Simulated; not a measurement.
Compare A (`CO[C]1=[CH][GeH2]1`) with its isomer B (`C#C[CH](O)[GeH3]`).

Computed with an electronic-structure code on PBE0-D4/def2-TZVP structures; ΔE is electronic, products minus reactants. CCSD(T)/CBS adds triple-zeta CCSD(T) − MP2 to the extrapolated MP2 energy (def2 sets, frozen cores). DFT in def2-TZVPP. For Ge outer-core shells are correlated without core-valence functions, which leaves a few kJ/mol of doubt a bond. Scalar relativity is left out up to krypton. One conformer a species, not always the lowest.

(1) Which isomer does CCSD(T)/CBS put lower? Give the gap. (Estimate.)

(2) Give E(B) − E(A) in kcal/mol with B2PLYP, PBE0-D4, ωB97M-V, CCSD/def2-TZVPP, HF/def2-TZVPP, PBE-D4, CCSD(T)/def2-TZVPP. (An estimate is asked.)

Largest T1 diagnostic: 0.013.

Results:

(1) Computed: B, by 8.8 kcal/mol.

(2) The calculation gave: B2PLYP -8.8, PBE0-D4 -3.7, ωB97M-V -7.8, CCSD/def2-TZVPP -10.0, HF/def2-TZVPP -12.7, PBE-D4 -3.2, CCSD(T)/def2-TZVPP -8.9. None reverses the order clearly.

In def2-TZVPP, CCSD(T) changes the Hartree–Fock value by +3.8 kcal/mol (the triples alone add +1.2 kcal/mol) and MP2 changes it by +3.3 kcal/mol.

Wall-clock times of runs on species here (11 atoms): PBE-D4/def2-TZVPP single point (2 runs), 2.7 to 2.8 s each; CCSD(T)/def2-TZVPP single point (2 runs), 4.1 to 4.5 min each. They ran on 4 threads of Arm Neoverse V1. The hosts were shared, and the program was a development build.
